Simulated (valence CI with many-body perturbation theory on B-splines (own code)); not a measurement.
## Energy levels of Rg97+

Method: relativistic CI+MBPT: four valence electrons over a frozen Dirac-Fock core [Ne], radial functions for each j: 11 s, 11 p, 10 d, 8 f, 5 g, 2 h, with the one-electron correlation potential Σ1, the two-electron term Σ2, the three-electron term Σ3, Breit, model QED; selected CI, second order for the rest, scaled by the run's own slope (own B-spline code, finite nucleus).

No measured spectrum was set against this ion. As an estimate, large intervals hold to a few tenths of a per cent, small ones and those within an open d or f shell to about a per cent. Among the levels kept, up to 900 cm⁻¹ of a level comes from second order outside the variational space, and about a tenth of that is noise between levels of different J, which matters for small intervals. The start configuration was taken from a lighter ion of the sequence.

Levels 46 to 90 of 182, with energies above the lowest level, (3s^2 3p1/2^2) J=0. "Leading %" is the weight of the configuration and term that name the level; weights of strongly mixed levels are sums over their largest components and can fall short. In the jj column 3d3/2^4 stands for four electrons in 3d with j = 3/2. Lifetimes count E1, E2, E3, M1 and M2 decay at the calculated energies, and are blank where another channel may lead or the interval is too uncertain; long ones can be off by a factor of two.

```tsv
No.	Configuration	Term	J	E (Ry)	Leading %	Second component	Leading jj	Lifetime
46	3s2 3p 3d	3D°	3	487.45	68	29 % 3s2 3p 3d 1F°	3s^2 3p3/2 3d5/2 (99 %)	178 fs
47	3s2 3p 3d	1P°	1	488.93	61	28 % 3s2 3p 3d 3P°	3s^2 3p3/2 3d5/2 (99 %)	237 fs
48	3s 3p 3d2	5G°	2	492.75	33	24 % 3s 3p 3d2 3F°	3s 3p1/2 3d3/2^2 (73 %)	147 fs
49	3p3 3d	3P°	0	495.42	43	15 % 3p3 3d 5D°	3p1/2^2 3p3/2 3d3/2 (65 %)	85.8 fs
50	3s 3p 3d2	3G°	3	495.60	14	14 % 3s 3p 3d2 5G°	3s 3p1/2 3d3/2^2 (70 %)	458 fs
51	3s 3p 3d2	5G°	2	495.87	18	14 % 3p3 3d 3D°	3p1/2^2 3p3/2 3d3/2 (55 %)	17.3 fs
52	3p3 3d	3D°	1	496.47	28	22 % 3p3 3d 3P°	3p1/2^2 3p3/2 3d3/2 (81 %)	31.2 fs
53	3p3 3d	3F°	3	497.96	19	16 % 3p3 3d 3G°	3p1/2^2 3p3/2 3d3/2 (70 %)	6.47 fs
54	3s 3p 3d2	3D°	1	501.30	32	19 % 3s 3p 3d2 5F°	3s 3p1/2 3d3/2^2 (98 %)	5.75 fs
55	3s 3p 3d2	3P°	0	501.53	36	28 % 3s 3p 3d2 5D°	3s 3p1/2 3d3/2^2 (66 %)	4.38 fs
56	3s 3p 3d2	3P°	1	502.36	14	10 % 3s 3p 3d2 5F°	3s 3p1/2 3d3/2^2 (83 %)	4.12 fs
57	3s 3p 3d2	3D°	2	502.88	15	12 % 3s 3p 3d2 5F°	3s 3p1/2 3d3/2^2 (82 %)	3.24 fs
58	3s 3p2 3d	5D	4	503.72	45	35 % 3s 3p2 3d 5F	3s 3p1/2 3p3/2 3d5/2 (99 %)	1.17 ps
59	3s 3p2 3d	3P	2	506.32	34	17 % 3s 3p2 3d 5P	3s 3p1/2 3p3/2 3d5/2 (97 %)	55.3 fs
60	3s 3p2 3d	3G	5	506.44	65	35 % 3s 3p2 3d 5F	3s 3p1/2 3p3/2 3d5/2 (100 %)	14.7 ps
61	3s 3p2 3d	5P	3	507.43	36	36 % 3s 3p2 3d 3F	3s 3p1/2 3p3/2 3d5/2 (99 %)	197 fs
62	3s 3p2 3d	3D	3	508.67	58	15 % 3s 3p2 3d 3F	3s 3p1/2 3p3/2 3d5/2 (95 %)	57.7 fs
63	3s 3p2 3d	3P	1	509.19	31	28 % 3s 3p2 3d 3D	3s 3p1/2 3p3/2 3d5/2 (100 %)	176 fs
64	3s 3p2 3d	3F	4	509.31	42	31 % 3s 3p2 3d 1G	3s 3p1/2 3p3/2 3d5/2 (96 %)	87.5 fs
65	3s 3p2 3d	1D	2	509.80	34	16 % 3s 3p2 3d 3P	3s 3p1/2 3p3/2 3d5/2 (98 %)	40.8 fs
66	3s 3p2 3d	3D	3	510.39	30	17 % 3s2 3d2 3F	3s 3p1/2 3p3/2 3d5/2 (82 %)	13.1 fs
67	3s 3p2 3d	3F	4	510.57	49	20 % 3s 3p2 3d 3G	3s 3p1/2 3p3/2 3d5/2 (83 %)	22.6 fs
68	3s 3p2 3d	3P	1	510.94	20	17 % 3s2 3d2 3P	3s 3p1/2 3p3/2 3d5/2 (82 %)	27.4 fs
69	3s2 3d2	3P	2	512.38	14	14 % 3s 3p2 3d 1D	3s 3p1/2 3p3/2 3d5/2 (71 %)	48.4 fs
70	3s 3p2 3d	3F	3	512.60	21	21 % 3s 3p2 3d 1F	3s 3p1/2 3p3/2 3d5/2 (82 %)	9.27 fs
71	3s 3p2 3d	3D	1	512.67	27	25 % 3s 3p2 3d 1P	3s 3p1/2 3p3/2 3d5/2 (92 %)	81.1 fs
72	3s 3p2 3d	3P	0	512.91	54	41 % 3s 3p2 3d 1S	3s 3p1/2 3p3/2 3d5/2 (98 %)	102 fs
73	3s 3p2 3d	3D	2	514.00	32	27 % 3s 3p2 3d 3P	3s 3p1/2 3p3/2 3d5/2 (99 %)	6.19 fs
74	3s2 3d2	3F	3	516.94	59	13 % 3s 3p2 3d 3F	3s^2 3d3/2 3d5/2 (59 %)	3.86 fs
75	3s2 3d2	1G	4	517.71	62	18 % 3s2 3d2 3F	3s^2 3d3/2 3d5/2 (79 %)	4.58 fs
76	3s2 3d2	3P	2	517.97	34	17 % 3s2 3d2 1D	3s^2 3d3/2 3d5/2 (67 %)	3.85 fs
77	3s2 3d2	3P	1	518.53	74	9 % 3s 3p2 3d 3P	3s^2 3d3/2 3d5/2 (74 %)	4.06 fs
78	3p2 3d2	3F	2	522.86	41	20 % 3p2 3d2 5G	3p1/2^2 3d3/2^2 (99 %)	1.31 ps
79	3p2 3d2	3P	0	526.22	59	24 % 3p2 3d2 5D	3p1/2^2 3d3/2^2 (99 %)	1.48 ps
80	3s 3p 3d2	5G°	3	533.10	30	20 % 3s 3p 3d2 5F°	3s 3p1/2 3d3/2 3d5/2 (95 %)	246 fs
81	3s 3p 3d2	3D°	2	533.61	23	19 % 3s 3p 3d2 5D°	3s 3p1/2 3d3/2 3d5/2 (88 %)	144 fs
82	3p3 3d	3F°	4	533.71	22	12 % 3s 3p 3d2 3G°	3s 3p1/2 3d3/2 3d5/2 (54 %)	58.7 fs
83	3s 3p 3d2	5D°	1	534.36	36	34 % 3s 3p 3d2 5P°	3s 3p1/2 3d3/2 3d5/2 (98 %)	270 fs
84	3s 3p 3d2	5G°	4	534.78	26	18 % 3s 3p 3d2 3G°	3s 3p1/2 3d3/2 3d5/2 (68 %)	78.6 fs
85	3p3 3d	3D°	2	535.89	20	16 % 3p3 3d 3P°	3p1/2^2 3p3/2 3d5/2 (71 %)	29.7 fs
86	3s 3p 3d2	3G°	5	536.78	32	31 % 3s 3p 3d2 3H°	3s 3p1/2 3d3/2 3d5/2 (100 %)	336 fs
87	3s 3p 3d2	3G°	3	536.85	42	16 % 3s 3p 3d2 3F°	3s 3p1/2 3d3/2 3d5/2 (100 %)	110 fs
88	3p3 3d	3D°	3	537.11	20	9 % 3p3 3d 1F°	3p1/2^2 3p3/2 3d5/2 (58 %)	63.5 fs
89	3s 3p 3d2	3H°	4	537.33	45	22 % 3s 3p 3d2 1G°	3s 3p1/2 3d3/2 3d5/2 (94 %)	86.7 fs
90	3s 3p 3d2	3D°	2	537.77	25	11 % 3s 3p 3d2 1D°	3s 3p1/2 3d3/2 3d5/2 (98 %)	122 fs
```

Where two levels of one J and parity lie close, their mixing, g and order are uncertain.

The run behind this took 2.9 min of wall time on one thread of Intel Xeon Platinum 8259CL (Skylake/Cascade Lake). The host was shared with other jobs, which can slow a run.
